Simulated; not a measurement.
A set of 12 reactions (redistribution), with CCSD(T)/CBS values in kJ/mol:

```tsv
reaction	ΔE
`CC[Se]B(O)O` + `CC[Te][SiH3]` → `CC[Te]B(O)O` + `CC[Se][SiH3]`	15.7
`OBB[SiH3]` + `BSC=O` → `O=CSB[SiH3]` + `BBO`	10.0
`N[SiH2]P` + `Cl[SiH2][SeH]` → `P[SiH2]Cl` + `N[SiH2][SeH]`	-15.6
`C[Si](N)(F)Cl` + `O[SiH2]N[SiH3]` → `C[Si](N)(O)F` + `[SiH3]N[SiH2]Cl`	-9.9
`N[SiH2]O[Si](N)(Cl)Cl` + `[F][GeH3]` → `N[Si](F)(Cl)Cl` + `N[SiH2][O][GeH3]`	4.5
`NB(S)Br` + `C[O][GeH]([CH3])[SiH3]` → `COB(N)Br` + `[CH3][GeH]([SiH3])[SH]`	-84.0
`BCC[SiH2]C` + `CBOC(C)=O` → `C[SiH2]OC(C)=O` + `BCCBC`	16.1
`[CH3][SnH2][N]=C=O` + `C=[CH][In]([F])[F]` → `C=[CH][SnH2][CH3]` + `O=C=[N][In]([F])[F]`	29.3
`F[SiH]1C=N1` + `CBF` → `C[SiH]1C=N1` + `FBF`	-21.4
`S[SiH](S)Cl` + `O[SiH2][SiH]1CO1` → `O[SiH2][SiH](S)Cl` + `S[SiH]1CO1`	-6.4
`C[Si](O)([AlH2])S` + `CBC(F)Cl` → `CB[CH](F)[AlH2]` + `C[Si](O)(S)Cl`	-164.0
`N[SiH2]C=O` + `OB(O)OC[SiH3]` → `N[SiH2]OC[SiH3]` + `O=CB(O)O`	-20.0
```

Computed with an electronic-structure code on PBE0-D4/def2-TZVP structures; ΔE is electronic, products minus reactants. CCSD(T)/CBS is the MP2 limit (def2-TZVPP, def2-QZVPP) plus CCSD(T) − MP2 in def2-TZVPP, frozen cores. This one scheme is used for every species. DFT in def2-TZVPP. B3LYP here is the variant with VWN-RPA as its local correlation; programs differ in this. Elements past krypton have def2 core potentials. For Br, Ge, In, Se, Sn, Te outer-core shells are correlated without core-valence functions, which leaves a few kJ/mol of doubt a bond. Scalar relativity is left out up to krypton. Each species was taken in one conformer, which may not be the lowest. Close contacts that the SMILES don't draw, and that count in the energies: S···Al 2.50 Å in `C[Si](O)([AlH2])S`; Cl···B 2.39 Å in `CBC(F)Cl`.

(1) Give the mean, mean absolute and largest difference (level minus CCSD(T)/CBS, kJ/mol) for: PBE-D4, PBE0-D4, B3LYP-D4, ωB97X-V, B2PLYP, r2SCAN, PBE0, B3LYP, SCS-MP2/def2-TZVPP, CCSD(T)/def2-TZVPP, MP2/def2-QZVPP, SCS-MP2/def2-QZVPP, MP2/CBS(def2), CCSD/CBS(def2). (Best estimate.)

The largest T1 diagnostic in the set is 0.018, for `O=C=[N][In]([F])[F]` (customary mark 0.02).

CCSD(T)/CBS is a level of theory with its own doubt, and the functionals carry their triple-zeta basis error, so these figures describe this set and don't rank the functionals.

Results:

(1) Computed: 
```csv
level,mean,mean absolute,largest
PBE-D4,3.4,4.9,19.7
PBE0-D4,2.1,3.5,11.4
B3LYP-D4,2.4,3.2,11.3
ωB97X-V,2.0,2.0,7.6
B2PLYP,1.3,1.9,7.1
r2SCAN,1.7,2.6,7.1
PBE0,2.2,3.4,12.6
B3LYP,2.6,3.6,13.9
SCS-MP2/def2-TZVPP,0.2,1.2,-4.3
CCSD(T)/def2-TZVPP,0.4,1.4,6.6
MP2/def2-QZVPP,-1.1,2.0,-9.5
SCS-MP2/def2-QZVPP,-0.2,1.3,-4.0
MP2/CBS(def2),-1.2,2.0,-11.5
CCSD/CBS(def2),0.0,1.0,2.8
```

Wall times of runs on species here (4 to 16 atoms): PBE-D4/def2-TZVPP single point (48 runs), 0.75 to 8.5 s each on 2 to 4 threads, plus one NVIDIA H100 GPU for 5 of the runs; wB97X-V/def2-TZVPP single point (48 runs), 2.2 to 27 s each on 2 to 4 threads, plus one NVIDIA H100 GPU for 5 of the runs; CCSD(T)/def2-QZVPP single point (3 runs), 14 to 46 s each on 2 threads, plus one NVIDIA H100 GPU for 2 of the runs; PBE0-D4/def2-TZVP vibrational analysis (30 runs), 14 s to 5.2 min each on 2 to 4 threads, plus one NVIDIA H100 GPU for 2 of the runs. They ran on various AMD EPYC, Arm Neoverse and Intel Xeon processors (where recorded). Some hosts and some GPUs were shared, and the program was a development build.
